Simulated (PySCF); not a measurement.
## Gd(MeCOO)3: from a saddle point downhill

PySCF 2.14.0, RKS PBE, Gd lcecp-1-SVP with ECP53, O def2-SVP, C def2-SVP, H def2-SVP; non-relativistic Hamiltonian with scalar-relativistic core potentials where named; density fitting; no spin-orbit coupling. Relaxed within the symmetry of its start, the geometry (C3v) is

```xyz
22

Gd    0.0000    0.0000    0.0063
O     2.0831    0.0000    1.1033
O     2.0783    0.0000   -1.1189
C     2.7249    0.0000   -0.0107
C     4.2316    0.0000   -0.0023
H     4.6358    0.0000   -1.0294
H     4.5927    0.8889    0.5522
H     4.5926   -0.8890    0.5522
O    -1.0416    1.8041    1.1033
O    -1.0392    1.7999   -1.1189
C    -1.3624    2.3599   -0.0107
C    -2.1158    3.6647   -0.0023
H    -2.3179    4.0148   -1.0294
H    -3.0662    3.5329    0.5522
H    -1.5264    4.4219    0.5522
O    -1.0416   -1.8041    1.1033
O    -1.0392   -1.7999   -1.1189
C    -1.3625   -2.3598   -0.0107
C    -2.1158   -3.6647   -0.0023
H    -2.3180   -4.0147   -1.0294
H    -1.5265   -4.4218    0.5522
H    -3.0662   -3.5328    0.5522
```

and its lowest harmonic modes are -68, -62, -61, -61, -38, -38 cm⁻¹ (negative: unstable). It was moved along the lowest mode and relaxed again, within the group C3 that the move left.

**Question.** Where does it end, and how much lower?

**Answer.** In C3, 0.008 eV lower, after 9 steps:
```xyz
22

Gd    0.0000    0.0000   -0.0048
O     2.0780   -0.1906    1.0820
O     2.0822    0.1652   -1.1111
C     2.7241   -0.0117   -0.0147
C     4.2305    0.0074    0.0023
H     4.6405    0.0100   -1.0226
H     4.5686    0.9177    0.5384
H     4.6088   -0.8609    0.5756
O    -0.8740    1.8949    1.0820
O    -1.1841    1.7207   -1.1111
C    -1.3519    2.3650   -0.0147
C    -2.1216    3.6600    0.0023
H    -2.3289    4.0138   -1.0226
H    -3.0790    3.4976    0.5384
H    -1.5589    4.4218    0.5757
O    -1.2041   -1.7044    1.0820
O    -0.8981   -1.8858   -1.1111
C    -1.3722   -2.3533   -0.0147
C    -2.1088   -3.6674    0.0023
H    -2.3116   -4.0238   -1.0226
H    -1.4895   -4.4153    0.5384
H    -3.0499   -3.5609    0.5757
```

**Question.** How do the contacts change?

**Answer.** 
```
        contact  saddle (Å)  end (Å)
 Gd1–O2 (MeCOO)       2.354    2.353
 Gd1–O9 (MeCOO)       2.354    2.353
Gd1–O16 (MeCOO)       2.354    2.353
```


No frequency check is given for the end, and other unstable modes may remain.

An lcecp potential fixes the number of 4f electrons, so in runs with it no electron can move into or out of that shell.

State: singlet in the valence, with the 4f electrons in the core potential.

Run times: 3 timed runs behind this (inputs of 22 atoms) took 2 to 9.9 min of wall time each, on 4 threads of Arm Neoverse V2. The hosts were shared with other jobs.
